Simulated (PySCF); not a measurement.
Input of a response calculation (the driver script's job line, then coordinates in Å):

```
{"job": {"kind": "uv", "xc": "wB97X-D", "basis": "def2-SVPD", "dynamic": true, "nstates": 6, "ntriplets": 0, "group": "solv-MBSCQUPUVUXCQM-UHFFFAOYSA-N-uv", "role": "base"}, "charge": 0, "multiplicity": 1}
C     -2.258566    -0.090898     0.012304
C     -0.857687    -0.246449     0.576091
C      0.215383    -0.265772    -0.490272
F      0.208950     0.928534    -1.197386
C      1.591646    -0.521722     0.114581
N      2.504844     0.439716    -0.134105
O      1.796890    -1.525063     0.765550
H     -3.010351    -0.092259     0.814949
H     -2.504887    -0.913422    -0.678069
H     -2.356977     0.853140    -0.543418
H     -0.751108    -1.182383     1.145484
H     -0.626332     0.574480     1.276264
H      0.023628    -1.077568    -1.214350
H      2.259240     1.246306    -0.689995
H      3.439255     0.332808     0.236708
```

Output:

```
coarse grid: 12544 points
cycle   1  E = -386.4623342539  dE =  1.060e+00  |g| = 9.523e-01  |ddm| = 4.857e+00
cycle   2  E = -386.2589862968  dE =  2.033e-01  |g| = 1.462e+00  |ddm| = 2.316e+00
cycle   3  E = -386.6445194601  dE = -3.855e-01  |g| = 1.195e-01  |ddm| = 1.387e+00
cycle   4  E = -386.6466673737  dE = -2.148e-03  |g| = 6.628e-02  |ddm| = 1.798e-01
cycle   5  E = -386.6474694353  dE = -8.021e-04  |g| = 9.891e-03  |ddm| = 7.830e-02
cycle   6  E = -386.6474937245  dE = -2.429e-05  |g| = 4.103e-03  |ddm| = 2.126e-02
cycle   7  E = -386.6474982062  dE = -4.482e-06  |g| = 1.221e-03  |ddm| = 7.776e-03
final grid: 121616 points
cycle   8  E = -386.7053757063  dE = -1.145e-04  |g| = 8.657e-03  |ddm| = 1.542e-01
cycle   9  E = -386.7053764830  dE = -7.768e-07  |g| = 9.307e-03  |ddm| = 2.577e-02
cycle  10  E = -386.7053910600  dE = -1.458e-05  |g| = 5.446e-04  |ddm| = 8.462e-03
cycle  11  E = -386.7053911344  dE = -7.440e-08  |g| = 5.097e-04  |ddm| = 2.301e-03
cycle  12  E = -386.7053911847  dE = -5.028e-08  |g| = 8.365e-05  |ddm| = 6.812e-04
cycle  13  E = -386.7053911869  dE = -2.157e-09  |g| = 5.593e-05  |ddm| = 2.228e-04
cycle  14  E = -386.7053911877  dE = -8.604e-10  |g| = 1.240e-05  |ddm| = 1.020e-04
converged SCF energy = -386.7053911877

Static polarisability (au): isotropic 61.722, principal 51.059 62.634 71.474

Singlet excitations
state   eV       nm        f      main configurations
  1   5.8060    213.5   0.00052   H->L 0.73, H->L+1 0.21
  2   7.5806    163.6   0.05661   H-1->L 0.42, H->L+1 0.29, H->L 0.08
  3   7.8569    157.8   0.01852   H-1->L+1 0.49, H-1->L+2 0.23, H-1->L 0.17
  4   7.9486    156.0   0.18176   H->L+1 0.28, H-1->L 0.23, H-1->L+1 0.20
  5   8.7003    142.5   0.02577   H->L+3 0.51, H->L+2 0.21
  6   8.7479    141.7   0.02638   H->L+4 0.64, H->L+2 0.09
```

Level of theory: TDDFT wB97X-D/def2-SVPD, vertical, gas phase, core orbitals frozen in the response (PySCF 2.14.0, density-fitted response routines). Isolated species at its PBE0-D3(BJ)/def2-SVP geometry (one conformer only).

**Question.** How many basis functions and electrons does this run hold?

**Answer.** 210 basis functions for 56 electrons in 28 doubly occupied orbitals.

**Question.** Give the mean polarisability in Å³.

**Answer.** 61.72 au × 0.148185 = 9.15 Å³.

**Question.** Give the energy of state 6 in hartree, cm⁻¹ and kJ/mol.

**Answer.** 0.32148 hartree, 70557 cm⁻¹, 844.0 kJ/mol.

**Question.** How much of the mean polarisability do the listed states account for?

**Answer.** The sum over states Σ f/ΔE² (ΔE in hartree) gives 3.60 au, 6% of the total; the rest comes from higher roots of the same response equations.

**Question.** Which orbital energies lie behind H and L?

**Answer.** HOMO -9.57 eV and LUMO 2.11 eV, a gap of 11.68 eV; state 1 differs from that by -5.87 eV.

**Question.** Write the structure that the coordinates describe.

**Answer.** `CC[C@@H](F)C(N)=O` (C4H8FNO), point group C1.

The SCF starts on a coarse grid; the energy jumps when the final grid takes over, and dE counts afresh there. H and L stand for HOMO and LUMO.

The values belong to the conformer `[CH3:1][CH2:2][C@@H:3]([F:4])[C:5]([NH2:6])=[O:7]`: C1–C2–C3–F4 61°, C2–C3–C5–N6 -122°, H–N6–C5–C3 -1°, H–N6–C5–C3 180°.

Note: wB97X-D ran without an empirical dispersion term, which enters the total energy and its gradient alone.

Cost: the TDDFT wB97X-D/def2-SVPD run behind this (15 atoms in its input) took 86 s (wall time) on one thread (processor not recorded).
